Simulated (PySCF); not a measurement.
C2H7BBrNO (SMILES CCOB(N)Br), singlet, at a GFN2-xTB geometry, atoms displaced at random by about 0.03 Å a coordinate.

Input for PySCF:
```python
from pyscf import gto, scf, dft

mol = gto.M(
    atom='''
B     0.218758    0.295876    0.127792
Br   -0.885327   -0.595947    1.375069
O    -0.198626    0.366118   -1.184687
C     0.479990    0.977064   -2.287378
C     1.400932    0.030447   -2.791230
H    -0.340104    1.110883   -3.001668
H     0.948483    1.870005   -1.983270
H     1.046857   -0.968112   -3.132977
H     1.929329    0.486129   -3.757023
H     2.294433   -0.193943   -2.064014
N     1.456485    0.858250    0.636908
H     2.112344    1.336464    0.075423
H     1.702171    0.786509    1.547822
''',
    basis='sto-3g',
    charge=0,
    spin=0,
    verbose=3,
)

mf = dft.RKS(mol)
mf.xc = 'pbe'
mf.kernel()
g = mf.nuc_grad_method()
grad = g.kernel()
```

Task: What does this run give for the HOMO energy, number of basis functions, total energy, Mulliken (on the basis functions themselves) charges in atom order, HOMO-LUMO gap?

Result: 
```yaml
HOMO energy: -2.98 eV
number_of_basis_functions: 50
total_energy: -2777.5902 Eh
Mulliken (on the basis functions themselves) charges in atom order: B1 0.23, Br2 -0.10, O3 -0.22, C4 -0.07, C5 -0.20, H6 0.11, H7 0.10, H8 0.09, H9 0.07, H10 0.07, N11 -0.49, H12 0.20, H13 0.22
HOMO-LUMO gap: 6.92 eV
```
